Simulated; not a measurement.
[Pd(edt)2]2- (C₄H₄PdS₄²⁻): single points at one geometry.

```yaml
crystal:
  periodic: [false, false, false]
  atoms:
    - {symbol: Pd, position_ang: [-0.000007, 0.000006, 0.000283]}
    - {symbol: S, position_ang: [2.365060, 0.023795, 0.005625]}
    - {symbol: C, position_ang: [2.712660, 1.754966, -0.003294]}
    - {symbol: C, position_ang: [1.749310, 2.716301, -0.010535]}
    - {symbol: S, position_ang: [0.018850, 2.365093, -0.012340]}
    - {symbol: H, position_ang: [3.782400, 2.036982, -0.002659]}
    - {symbol: H, position_ang: [2.029104, 3.786609, -0.015870]}
    - {symbol: S, position_ang: [-2.365073, -0.023791, -0.005120]}
    - {symbol: C, position_ang: [-2.712661, -1.754971, 0.003006]}
    - {symbol: C, position_ang: [-1.749309, -2.716302, 0.010379]}
    - {symbol: S, position_ang: [-0.018852, -2.365080, 0.012721]}
    - {symbol: H, position_ang: [-3.782396, -2.037005, 0.002135]}
    - {symbol: H, position_ang: [-2.029106, -3.786612, 0.015679]}
basis:
  gaussian: {orbitals: def2-SVPD, initial_orbitals: start.molden}
total_charge: -2
correlation: {method: mp2}
scf: {omitted_lower_state_checks: [starts]}
output: {orbitals: {seedname: orbitals}}
```

The file start.molden holds the orbitals of an earlier run on this structure, at another level or in another basis.

```sh
$ dft run in.yaml --threads 4 --pin off --events-out ev --progress --plain --max-ram 8704MiB
```

Shortened log:

```
Functional definition: HF
2443 factors; integrals over basis functions are off by at most 1.0e-3 eV
mean field evaluation 1: about -50891.9734 eV, gradient 3.1e1 eV
mean field evaluation 2: about -50894.1046 eV, gradient 2.0e0 eV
mean field evaluation 4: about -50895.1223 eV, gradient 4.3e-2 eV
mean field evaluation 8: about -50895.1222 eV, gradient 2.3e-6 eV
mean field -50895.12219635 eV, -1870.3612427630 hartree, gradient 7.6e-6 eV, S^2 0.000000; 0 other end points of the search recorded, 0 dependent functions left out; unrestricted orbitals would lower it
24 core orbitals not correlated: weight in the atoms' cores, before any rotation towards them, 1.000 or more for the frozen orbitals, at most 0.000 for the correlated occupied ones
reference -50895.12219635 eV, -1870.3612427630 hartree; 32, 32 occupied and 198, 198 virtual orbitals, 2443 factors
second order -42.78646686 eV of doubles, -0.00000000 eV of singles
Total energy: -50937.90866321 eV, -1871.9336164185 hartree
Checks for a lower state left out: starts
```

It took 5.5 s on 4 threads of AMD EPYC 9R45 on a shared host, peak host memory 1.1 GiB.

The first input with `hamiltonian: {xc: {name: LC-wPBE, parameters: {omega: 0.15/bohr}}}` and without the key `correlation` (abridged; 3.3 s):

```
Functional definition: LC-wPBE
mean field -51003.59929583 eV, -1874.3477026406 hartree, gradient 1.2e-5 eV, S^2 0.000000
Total energy: -51003.59929589 eV, -1874.3477026428 hartree
Checks for a lower state left out: starts
```

As the first input, with `gaussian: {orbitals: def2-TZVPD, initial_orbitals: start.molden}`, `hamiltonian: {xc: pbe, dispersion: d4}` and without the key `correlation` (abridged; 5.5 s):

```
Functional definition: PBE
mean field -51018.80171192 eV, -1874.9063811274 hartree, gradient 2.0e-5 eV, S^2 0.000000
Total energy: -51019.54661772 eV, -1874.9337559103 hartree
Checks for a lower state left out: starts
```

First input, but with `hamiltonian: {xc: pbe0, dispersion: d4}` and without the key `correlation` (abridged; 4.4 s):

```
Functional definition: PBE0
mean field -51001.45731860 eV, -1874.2689864293 hartree, gradient 1.3e-5 eV, S^2 0.000000
Total energy: -51002.09851414 eV, -1874.2925499306 hartree
Checks for a lower state left out: starts
```

As the first input, with `hamiltonian: {xc: pbe, dispersion: d4}` and without the key `correlation` (abridged; 2.7 s):

```
Functional definition: PBE
mean field -50998.97148796 eV, -1874.1776338381 hartree, gradient 1.9e-5 eV, S^2 0.000000
Total energy: -50999.71637873 eV, -1874.2050080690 hartree
Checks for a lower state left out: starts
```

The first input with `hamiltonian: {xc: {name: LC-wPBE, parameters: {omega: 0.1/bohr}}}` and without the key `correlation` (abridged; 4.1 s):

```
Functional definition: LC-wPBE
mean field -51002.97381949 eV, -1874.3247168088 hartree, gradient 1.7e-5 eV, S^2 0.000000
Total energy: -51002.97381964 eV, -1874.3247168143 hartree
Checks for a lower state left out: starts
```

The first input with `hamiltonian: {xc: {name: LC-wPBE, parameters: {omega: 0.2/bohr}}}` and without the key `correlation` (abridged; 3.5 s):

```
Functional definition: LC-wPBE
mean field -51004.21328673 eV, -1874.3702663898 hartree, gradient 2.4e-5 eV, S^2 0.000000
Total energy: -51004.21328676 eV, -1874.3702663910 hartree
Checks for a lower state left out: starts
```

Geometry: PBE-D4/def2-SVPD.

In the def2 sets Pd takes a core potential; there is no spin–orbit coupling. Correlated methods freeze 24 core orbitals; core or outer-core shells of Pd are correlated, in sets that lack core-valence functions. A multiply charged anion in the gas phase is held together partly by the finite basis. At MP2/def2-SVPD the restricted singlet (for correlated methods, its reference) is unstable: a solution with broken spin symmetry lies lower. At MP2/def2-SVPD, LC-ωPBE (ω = 0.15 bohr⁻¹)/def2-SVPD, PBE-D4/def2-TZVPD, PBE0-D4/def2-SVPD and others the highest occupied level of the charge -2 singlet lies above zero (up to 3.80 eV). The electron is either unbound and held by the finite basis, or the level is raised by self-interaction error.
